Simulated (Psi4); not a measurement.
C4H12Al2Br2, singlet, geometry from GFN2-xTB (such geometries of metal compounds can be far from the true shape); M06-2X/6-31G run with Psi4 1.11.

Here is a job for Psi4.
```
memory 2 GB

molecule mol {
0 1
  Al    1.738227   -0.031193   -0.009162
  Al   -1.739287    0.031253    0.015821
  Br    0.031813    1.793025   -0.004860
  C     2.378609   -0.040054    1.866934
  H     2.966159   -0.933929    2.106024
  H     1.563816   -0.006614    2.604895
  H     3.025311    0.815650    2.092495
  C     2.372051   -0.047350   -1.887159
  H     2.957178   -0.943540   -2.123766
  H     3.019131    0.806091   -2.119689
  H     1.554293   -0.016584   -2.621917
  Br   -0.032151   -1.792889   -0.005045
  C    -2.350495    0.036280    1.901714
  H    -2.973214   -0.833216    2.141937
  H    -2.954423    0.917417    2.146776
  H    -1.522839    0.025192    2.625985
  C    -2.398007    0.050558   -1.853635
  H    -3.060462   -0.793603   -2.076221
  H    -1.589814    0.006023   -2.598272
  H    -2.972507    0.954964   -2.085260
}

set basis 6-31g
set reference rks

energy('m06-2x')
print_variables()
```

Q: Write the output that Psi4 gives for this input, abridged.

A: 
```
   => Loading Basis Set <=

    Name: 6-31G
    Role: ORBITAL
    Keyword: BASIS

         ---------------------------------------------------------
                                   SCF
               by Justin Turney, Rob Parrish, Andy Simmonett
                          and Daniel G. A. Smith
                              RKS Reference
         ---------------------------------------------------------

  ==> Geometry <==

    Molecular point group: c1
    Full point group: C1

    Geometry (in Angstrom), charge = 0, multiplicity = 1:

       Center              X                  Y                   Z               Mass
    ------------   -----------------  -----------------  -----------------  -----------------
         AL           1.738288240880    -0.031205482712    -0.008521847349    26.981538530000
         AL          -1.739225759120     0.031240517288     0.016461152651    26.981538530000
         BR           0.031874240880     1.793012517288    -0.004219847349    78.918337600000
         C            2.378670240880    -0.040066482712     1.867574152651    12.000000000000
         H            2.966220240880    -0.933941482712     2.106664152651     1.007825032230
         H            1.563877240880    -0.006626482712     2.605535152651     1.007825032230
         H            3.025372240880     0.815637517288     2.093135152651     1.007825032230
         C            2.372112240880    -0.047362482712    -1.886518847349    12.000000000000
         H            2.957239240880    -0.943552482712    -2.123125847349     1.007825032230
         H            3.019192240880     0.806078517288    -2.119048847349     1.007825032230
         H            1.554354240880    -0.016596482712    -2.621276847349     1.007825032230
         BR          -0.032089759120    -1.792901482712    -0.004404847349    78.918337600000
         C           -2.350433759120     0.036267517288     1.902354152651    12.000000000000
         H           -2.973152759120    -0.833228482712     2.142577152651     1.007825032230
         H           -2.954361759120     0.917404517288     2.147416152651     1.007825032230
         H           -1.522777759120     0.025179517288     2.626625152651     1.007825032230
         C           -2.397945759120     0.050545517288    -1.852994847349    12.000000000000
         H           -3.060400759120    -0.793615482712    -2.075580847349     1.007825032230
         H           -1.589752759120     0.006010517288    -2.597631847349     1.007825032230
         H           -2.972445759120     0.954951517288    -2.084619847349     1.007825032230

  Running in c1 symmetry.

  Rotational constants: A =      0.02259  B =      0.02252  C =      0.01637 [cm^-1]
  Rotational constants: A =    677.10512  B =    675.05241  C =    490.79777 [MHz]
  Nuclear repulsion = 1217.792285157879633

  Charge       = 0
  Multiplicity = 1
  Electrons    = 132
  Nalpha       = 66
  Nbeta        = 66

  ==> Algorithm <==

  SCF Algorithm Type is DF.
  DIIS enabled.
  MOM disabled.
  Fractional occupation disabled.
  Guess Type is SAD.
  Energy threshold   = 1.00e-06
  Density threshold  = 1.00e-06
  Integral threshold = 1.00e-12

  ==> Primary Basis <==

  Basis Set: 6-31G
    Blend: 6-31G
    Number of shells: 80
    Number of basis functions: 144
    Number of Cartesian functions: 144
    Spherical Harmonics?: false
    Max angular momentum: 2

  ==> DFT Potential <==

   => LibXC <=

    Version 7.1.2
    S. Lehtola, C. Steigemann, M. J. T. Oliveira, and M. A. L. Marques,  SoftwareX 7, 1–5 (2018) (10.1016/j.softx.2017.11.002)

   => Composite Functional: M06-2X <=

    Hybrid M06-2X Meta-GGA XC Functional  (10.1007/s00214-007-0310-x)
    Y. Zhao and D. G. Truhlar,  Theor. Chem. Acc., 120, 215, 2008

    Deriv               =              1
    GGA                 =           TRUE
    Meta                =           TRUE

    Exchange Hybrid     =           TRUE
    MP2 Hybrid          =          FALSE

   => Exchange Functionals <=

    1.0000   XC_HYB_MGGA_X_M06_2X

   => Exact (HF) Exchange <=

    0.5400               HF

   => Correlation Functionals <=

    1.0000   XC_MGGA_C_M06_2X

   => LibXC Density Thresholds  <==

    XC_MGGA_C_M06_2X:  1.00E-12
    XC_HYB_MGGA_X_M06_2X:  1.00E-15

   => Molecular Quadrature <=

    Radial Scheme          =       TREUTLER
    Pruning Scheme         =           NONE
    Nuclear Scheme         =       TREUTLER

    Blocking Scheme        =         OCTREE
    BS radius alpha        =              1
    Pruning alpha          =              1
    Radial Points          =             75
    Spherical Points       =            302
    Total Points           =         423168
    Total Blocks           =           3204
    Max Points             =            256
    Max Functions          =            120
    Weights Tolerance      =       1.00E-15

   => Loading Basis Set <=

    Name: (6-31G AUX)
    Role: JKFIT
    Keyword: DF_BASIS_SCF

  ==> Integral Setup <==

  SCF_SUBTYPE=INCORE selected. In-core MEM_DF algorithm will be used.
  Using in-core AOs.

  ==> MemDFJK: Density-Fitted J/K Matrices <==

    J tasked:                   Yes
    K tasked:                   Yes
    wK tasked:                   No
    Algorithm:                 Core
    Schwarz Cutoff:           1E-12
    Mask sparsity (%):      12.0660
    Fitting Condition:        1E-10

   => Auxiliary Basis Set <=

  Basis Set: (6-31G AUX)
    Blend: CC-PVDZ-JKFIT
    Number of shells: 370
    Number of basis functions: 1302
    Number of Cartesian functions: 1302
    Spherical Harmonics?: false
    Max angular momentum: 3

  Minimum eigenvalue in the overlap matrix is 1.0509430511E-03.
  Reciprocal condition number of the overlap matrix is 1.9188140291E-04.
    Using symmetric orthogonalization.

  ==> Pre-Iterations <==

  SCF Guess: Superposition of Atomic Densities via on-the-fly atomic UHF (no occupation information).

   -------------------------
    Irrep   Nso     Nmo
   -------------------------
     A        144     144
   -------------------------
    Total     144     144
   -------------------------

  ==> Iterations <==

                           Total Energy        Delta E     RMS |[F,P]|

   @DF-RKS iter SAD: -5787.31247157239432   -5.78731e+03   0.00000e+00
   @DF-RKS iter   1: -5790.39278409281360   -3.08031e+00   1.55509e-02 DIIS/ADIIS
   @DF-RKS iter   2: -5790.77612850062360   -3.83344e-01   1.12567e-02 DIIS/ADIIS
   @DF-RKS iter   3: -5791.38634805557649   -6.10220e-01   6.94656e-04 DIIS/ADIIS
   @DF-RKS iter   4: -5791.39156800774526   -5.21995e-03   1.74555e-04 DIIS/ADIIS
   @DF-RKS iter   5: -5791.39188111201383   -3.13104e-04   1.88169e-05 DIIS
   @DF-RKS iter   6: -5791.39188676444064   -5.65243e-06   6.95376e-06 DIIS
   @DF-RKS iter   7: -5791.39188742643455   -6.61994e-07   6.17681e-07 DIIS
  Energy and wave function converged.

  ==> Post-Iterations <==

   Electrons on quadrature grid:
      Ntotal   =  131.9999154848 ; deviation = -8.452e-05

    Orbital Energies [Eh]
    ---------------------

    Doubly Occupied:

[...]
    Virtual:

[...]
    Final Occupation by Irrep:
              A
    DOCC [    66 ]
    NA   [    66 ]
    NB   [    66 ]

  @DF-RKS Final Energy: -5791.39188742643455

   => Energetics <=

    Nuclear Repulsion Energy =           1217.7922851578796326
    One-Electron Energy =              -10483.5949462279240834
    Two-Electron Energy =                3590.7962386040735510
    DFT Exchange-Correlation Energy =    -116.3854649604645459
    Empirical Dispersion Energy =           0.0000000000000000
    VV10 Nonlocal Energy =                  0.0000000000000000
    Total Energy =                      -5791.3918874264345504

Computation Completed

Properties will be evaluated at   0.000000,   0.000000,   0.000000 [a0]

Properties computed using the SCF density matrix

 Multipole Moments:

 ------------------------------------------------------------------------------------
     Multipole            Electronic (a.u.)      Nuclear  (a.u.)        Total (a.u.)
 ------------------------------------------------------------------------------------

 L = 1.  Multiply by 2.5417464519 to convert [e a0] to [Debye]
 Dipole X            :         -0.0176239            0.0152138           -0.0024101
 Dipole Y            :          0.0031086           -0.0031232           -0.0000146
 Dipole Z            :         -0.1543005            0.1596878            0.0053873
 Magnitude           :                                                    0.0059019

 ------------------------------------------------------------------------------------

  Variable Map:
  ----------------------------------------------------------------------------
[...]
  Array Variable Map:
  ----------------------------------------------------------------------------
[...]
[...]
```
